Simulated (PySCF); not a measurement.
C₃H₉OSi (doublet state).
Geometry (GFN2-xTB, Å), atoms numbered from 1 in this order:
```
atom  x, y, z in Å
C1    -1.529   -0.854    0.101
C2    -0.303   -0.119    0.636
C3    -0.382    1.377    0.344
O4     0.833   -0.670    0.034
Si5    2.388   -0.716    0.510
H6    -2.431   -0.483    0.580
H7    -1.608   -0.706   -0.974
H8    -1.434   -1.919    0.297
H9    -0.242   -0.267    1.726
H10   -1.266    1.805    0.808
H11    0.501    1.881    0.731
H12   -0.429    1.539   -0.731
H13    2.953   -1.473   -0.588
H14    2.950    0.604    0.783
```

The hyperfine couplings belong to this conformer and change with its torsions.

Identity: `CC(C)O[SiH2]` [radical].

Method used: PySCF 2.14.0, UKS B3LYP, pcH-1 on C H O Si, non-relativistic, mean-field spin-orbit, GIAO. Isolated species at its GFN2-xTB geometry (one conformer only). A GFN2-xTB geometry isn't a minimum of the functional, and hyperfine couplings can be far from their values at a DFT geometry, by a factor of two or more for some ions and for spin on atoms past the first row. The SCF solution wasn't tested for stability.

(1) Predict the first-order ENDOR lines of C2, C1/C3, H13/H14 and H9 under fast tumbling at B = 337.8 mT (X band).

(2) Which pairs are centred on the nuclear Larmor frequency, and which on half the coupling?

(3) At what field would the lower line of H13/H14 fall to zero frequency?

## Answers

(1) ν± = |νn ± a/2|, one line for each electron-spin manifold; νn = |g_N| × 7.62259 MHz/T × B.

```tsv
nuclei	isotope	g_N	νn (MHz)	a_iso (MHz)	lower line (MHz)	upper line (MHz)
C2	13C	1.4048	3.62	1.59	2.82	4.41
C1/C3	13C	1.4048	3.62	0.67	3.28	3.95
H13/H14	1H	5.5857	14.38	91.33	31.28	60.05
H9	1H	5.5857	14.38	5.83	11.47	17.30
```

The rows for 13C, of low natural abundance, apply to labelled samples.

(2) Centred on νn, since |a| < 2νn: C2, C1/C3 and H9. Centred on |a|/2 and split by 2νn: H13/H14.

(3) Where νn = |a|/2, that is B = 45.66 MHz/(5.5857 × 7.62259 MHz/T) = 1070 mT, as far as first order holds there.

Means are taken over nuclei equivalent by connectivity, which assumes that they swap fast. The 1H value of +91.3 MHz is a mean of couplings from 71.4 to 111.3 MHz in this one geometry, not an average over conformers.

Cost: the PySCF run behind this (14 atoms in its input) took 44 s of wall time on one thread of Arm Neoverse V1, with a peak memory of 0.86 GiB. The host was shared with other jobs.
